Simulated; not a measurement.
CH5FOSSi can be A, `OC(S)[SiH2]F`, or B, `C[Si](O)(F)S`.

Program: an electronic-structure code. Geometries: PBE0-D4/def2-TZVP. ΔE: electronic, gas phase. CBS: MP2 limit from def2 TZ/QZ plus the TZ coupled-cluster correction, frozen cores. DFT in def2-TZVPP. B3LYP here is the variant with VWN-RPA as its local correlation; programs differ in this. Each species was taken in one conformer, which may not be the lowest.

(1) Which is lower in electronic energy at CCSD(T)/CBS, and by how much? (Best estimate.)

(2) Give E(B) − E(A) in kJ/mol with PBE0-D4, HF/def2-TZVPP, ωB97M-V, B2PLYP, CCSD/def2-TZVPP, PBE-D4, B3LYP. (An estimate is asked.)

Largest T1 diagnostic: 0.012.

## Answers

(1) The calculation gave: B, by 332.1 kJ/mol.

(2) The program gave: PBE0-D4 -325.1, HF/def2-TZVPP -337.1, ωB97M-V -330.5, B2PLYP -330.1, CCSD/def2-TZVPP -331.7, PBE-D4 -313.7, B3LYP -323.6. None reverses the order clearly.

From PBE to PBE0 (25 % exact exchange), in def2-TZVPP and without D4, E(B) − E(A) moves by −11.4 kJ/mol.

Wall-clock times of runs on species here (10 atoms): PBE-D4/def2-TZVPP single point (2 runs), 2.4 to 2.5 s each; CCSD(T)/def2-TZVPP single point (2 runs), 2.5 min each. They ran on 4 threads of Arm Neoverse V1. The hosts were shared with other jobs. The program was a development build.
